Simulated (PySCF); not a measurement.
Sb(Me)(TeH)2 (CH5SbTe2), SMILES [CH3][Sb]([TeH])[TeH]. Geometry: B3LYP-D3(BJ)/def2-SVP. The structure was generated by enumeration; whether it is a known compound was not checked. The def2 effective core potentials stand for the cores of Sb, Te; spin–orbit coupling is left out.

Computed equilibrium geometry at B3LYP-D3(BJ)/def2-SVP (PySCF confirms it by a frequency run) as a Z-matrix, and its point group:
point group Cs.
```
Sb
C 1 2.1978
H 2 1.0982 1 111.07
H 2 1.0990 3 109.61 1 119.56
H 2 1.0990 3 109.61 4 120.88
Te 1 2.8158 2 91.68 3 52.07
H 6 1.6722 1 90.91 2 163.61
Te 1 2.8158 2 91.68 3 -52.07
H 8 1.6722 1 90.91 2 -163.61
```
Charge 0, spin multiplicity 1.
